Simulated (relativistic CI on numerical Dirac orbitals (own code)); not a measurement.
# Inner-shell lines of Mt LXXXIII

Computed by Dirac-Coulomb-Breit CI, separate exchange-only KLI orbitals for each configuration, model QED (radiative potential, 1s self-energy scaled to tabulated hydrogen-like ionisation energies), valence Slater integrals scaled by 0.9 (own radial code, finite nucleus).

Configuration list (outside the closed core 1s2 2s2 3s2 3p6): 2p⁶3d⁹, 2p⁵3d¹⁰, 2p⁵3d⁹4s, 2p⁵3d⁹4d. Levels of other configurations are missing.

The table holds the strongest lines. The upper levels have an inner-shell vacancy. Auger decay, open to those above the ionisation limit, is not computed, and radiative decays to configurations outside the model are missing too. Absolute energies can be off by a few tenths of a per cent, and at this charge the scaling can make term splittings too narrow, so close lines can change order. LS names give the leading component, which can be well under half, for lower levels too. Brackets number the levels in order of energy.

```tsv
E (eV)	Upper	Lower	A (s⁻¹)	gA (s⁻¹)
20158.2	2p⁵3d¹⁰ ²P°3/2 [3]	2p⁶3d⁹ ²D5/2 [1]	8.36e+15	3.35e+16
25499.0	2p⁵3d⁹4d ²D°5/2 [36]	2p⁶3d⁹ ²D5/2 [1]	8.36e+14	5.01e+15
25513.0	2p⁵3d⁹4d ²F°7/2 [42]	2p⁶3d⁹ ²D5/2 [1]	6.49e+14	5.19e+15
25528.0	2p⁵3d⁹4d ²P°3/2 [47]	2p⁶3d⁹ ²D5/2 [1]	2.73e+15	1.09e+16
25535.7	2p⁵3d⁹4d ²F°7/2 [48]	2p⁶3d⁹ ²D5/2 [1]	1.72e+15	1.38e+16
25535.9	2p⁵3d⁹4d ²D°5/2 [49]	2p⁶3d⁹ ²D5/2 [1]	2.38e+15	1.43e+16
25542.6	2p⁵3d⁹4d ²P°1/2 [76]	2p⁶3d⁹ ²D3/2 [2]	3.57e+15	7.15e+15
25544.4	2p⁵3d⁹4d ²F°5/2 [78]	2p⁶3d⁹ ²D3/2 [2]	2.22e+15	1.33e+16
25549.2	2p⁵3d⁹4d ²D°3/2 [79]	2p⁶3d⁹ ²D3/2 [2]	2.72e+15	1.09e+16
25550.0	2p⁵3d⁹4d ²F°7/2 [51]	2p⁶3d⁹ ²D5/2 [1]	1.10e+15	8.84e+15
25556.4	2p⁵3d⁹4d ²F°5/2 [80]	2p⁶3d⁹ ²D3/2 [2]	1.29e+15	7.72e+15
28983.4	2p⁵3d¹⁰ ²P°1/2 [81]	2p⁶3d⁹ ²D3/2 [2]	1.21e+16	2.41e+16
34604.6	2p⁵3d⁹4d ²F°7/2 [93]	2p⁶3d⁹ ²D5/2 [1]	9.10e+14	7.28e+15
34609.4	2p⁵3d⁹4d ²P°3/2 [95]	2p⁶3d⁹ ²D5/2 [1]	2.49e+15	9.96e+15
34610.9	2p⁵3d⁹4d ²F°7/2 [96]	2p⁶3d⁹ ²D5/2 [1]	2.01e+15	1.60e+16
34610.9	2p⁵3d⁹4d ²D°3/2 [110]	2p⁶3d⁹ ²D3/2 [2]	1.34e+15	5.34e+15
34614.1	2p⁵3d⁹4d ²D°5/2 [97]	2p⁶3d⁹ ²D5/2 [1]	2.89e+15	1.73e+16
34616.8	2p⁵3d⁹4d ⁴G°5/2 [111]	2p⁶3d⁹ ²D3/2 [2]	1.21e+15	7.28e+15
34629.9	2p⁵3d⁹4d ²F°5/2 [113]	2p⁶3d⁹ ²D3/2 [2]	1.71e+15	1.02e+16
34636.3	2p⁵3d⁹4d ²D°3/2 [114]	2p⁶3d⁹ ²D3/2 [2]	1.59e+15	6.35e+15
```

Run time: the run behind this needed 0.43 s of wall time on one thread (processor not recorded).
